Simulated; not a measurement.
Frontier orbitals of C₃H₅FSi (`C#CC(F)[SiH3]`).

| atom | x (Å) | y (Å) | z (Å) |
| --- | --- | --- | --- |
| C1 | -1.152 | -0.805 | 1.911 |
| C2 | -0.938 | -0.226 | 0.881 |
| C3 | -0.604 | 0.453 | -0.350 |
| F4 | -1.418 | 0.021 | -1.398 |
| Si5 | 1.223 | 0.137 | -0.823 |
| H6 | -1.357 | -1.314 | 2.823 |
| H7 | -0.772 | 1.531 | -0.234 |
| H8 | 1.435 | -1.322 | -0.964 |
| H9 | 1.506 | 0.835 | -2.102 |
| H10 | 2.077 | 0.690 | 0.258 |

The species carries charge 0 and has multiplicity 1. All single points use the PBE0-D4/def2-TZVP geometry. Basis def2-TZVPP.

```csv
functional,HOMO (eV),LUMO (eV),gap (eV)
PBE,-6.58,-1.30,5.28
r2SCAN,-6.80,-1.01,5.79
B97M-V,-6.87,-1.01,5.86
PBE0,-7.81,-0.27,7.54
B3LYP,-7.60,-0.50,7.10
BHLYP,-8.92,0.80,9.72
ωB97M-V,-10.02,1.70,11.72
HF,-10.59,3.06,13.65
```

Against PBE, PBE0 changes HOMO and LUMO by −1.23 and +1.02 eV, ωB97M-V by −3.44 and +2.99 eV. A gap of 5.28 eV thus becomes 11.71 eV for the same molecule, so an orbital gap means little without its functional. A positive LUMO is unbound and depends on the basis.

B3LYP here is the variant with VWN-RPA as its local correlation; programs differ in this.

Wall times of runs on this molecule (10 atoms): PBE0-D4/def2-TZVPP single point, 2.4 s; B97M-V/def2-TZVPP single point, 7.5 s; wB97M-V/def2-TZVPP single point, 9.5 s; PBE0-D4/def2-TZVP relaxation, 26 s; PBE0-D4/def2-TZVP vibrational analysis, 1.9 min. They ran on 4 threads of Arm Neoverse V1. The hosts were shared, so the times are rough. The program was a development build.
